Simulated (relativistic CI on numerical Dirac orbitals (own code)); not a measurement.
Radial Dirac CI calculation of Ga18+.

Command:

```sh
python run_levels.py task.json out
```

Input:

```
atom Ga  Z=31  charge=18  electrons=13
nucleus A=69  rms_radius_fm=3.9973
hamiltonian dirac-coulomb  breit=off  qed=off  c_scale=1
orbitals kli  potential=per-configuration
slater_scale 1
correlation none
mixing on
grid step=0.04 r_max=5.7
scf mixing=0.4 start=green max_iterations=150 tolerance=2e-08 node_fill=0.05
configurations
  [Ne] 3s2 3p
  [Ne] 3s 3p2
  [Ne] 3s2 3d
end
```

Output:

```
SCF 1: [Ne] 3s2 3p
 iter      energy (Ha)   residual   last orbital (Ha)
    1     -1750.662977   3.12e+00    -34.27564
    2     -1761.523026   1.78e+00    -29.82208
    3     -1766.696545   5.68e-02    -24.88381
    4     -1766.699897   3.35e-02    -24.88238
    5     -1766.702646   1.12e-03    -24.78134
    6     -1766.702687   1.75e-04    -24.78199
    7     -1766.702694   8.11e-06    -24.78148
    8     -1766.702694   1.18e-07    -24.78147
    9     -1766.702694   9.34e-09    -24.78146
SCF 2: [Ne] 3s 3p2
 iter      energy (Ha)   residual   last orbital (Ha)
    1     -1748.397128   3.16e+00    -34.27564
    2     -1759.610894   1.79e+00    -29.74657
    3     -1764.905459   6.09e-02    -24.73500
    4     -1764.910690   3.78e-02    -24.75873
    5     -1764.913897   3.94e-04    -24.65282
    6     -1764.913892   2.76e-05    -24.65381
    7     -1764.913891   9.81e-06    -24.65374
    8     -1764.913891   3.75e-08    -24.65372
    9     -1764.913891   7.67e-09    -24.65372
SCF 3: [Ne] 3s2 3d
 iter      energy (Ha)   residual   last orbital (Ha)
    1     -1747.223813   3.15e+00    -32.85562
    2     -1758.611732   1.79e+00    -27.73641
    3     -1763.989854   3.98e-02    -22.37106
    4     -1763.992878   2.11e-02    -22.26882
    5     -1763.992896   1.06e-03    -22.14784
    6     -1763.992916   6.45e-04    -22.14968
    7     -1763.992942   3.48e-06    -22.14961
    8     -1763.992942   1.08e-06    -22.14961
    9     -1763.992942   2.86e-08    -22.14961
   10     -1763.992942   8.62e-09    -22.14961
orbital energies (Ha): 1s -402.7164  2s -72.5595  2p1/2 -67.4572  2p3/2 -66.4151  3s -26.6808  3p1/2 -25.0058  3p3/2 -24.7815
configuration averages (Ha): Dirac-Coulomb, Breit, QED
  3s2 3p                       -1766.702694    0.000000    0.000000
  3s 3p2                       -1764.913891    0.000000    0.000000
  3s2 3d                       -1763.992942    0.000000    0.000000
levels: no., configuration, term, J, E (cm-1), weight
   1 3s2 3p                 2P*  1/2              0.0  1.00
   2 3s2 3p                 2P*  3/2          48321.3  1.00
   3 3s 3p2                 4P   1/2         289673.4  0.97
   4 3s 3p2                 4P   3/2         311312.0  0.99
   5 3s 3p2                 4P   5/2         333748.8  0.94
   6 3s 3p2                 2D   3/2         415138.7  0.86
   7 3s 3p2                 2D   5/2         423789.7  0.82
   8 3s 3p2                 2S   1/2         503619.9  0.66
   9 3s 3p2                 2P   1/2         556706.2  0.69
  10 3s 3p2                 2P   3/2         574242.0  0.97
  11 3s2 3d                 2D   3/2         652685.2  0.86
  12 3s2 3d                 2D   5/2         659134.6  0.88
lowest total energy -1766.849474 Ha
end: converged
```

Against the reference input this run has: QED terms off, Breit term off, grid step 0.04. The reference run ends at -1765.464511 Ha with Breit and QED terms.

Run time about 0.042 s of CPU on one thread of Neoverse-N1 (shared host).
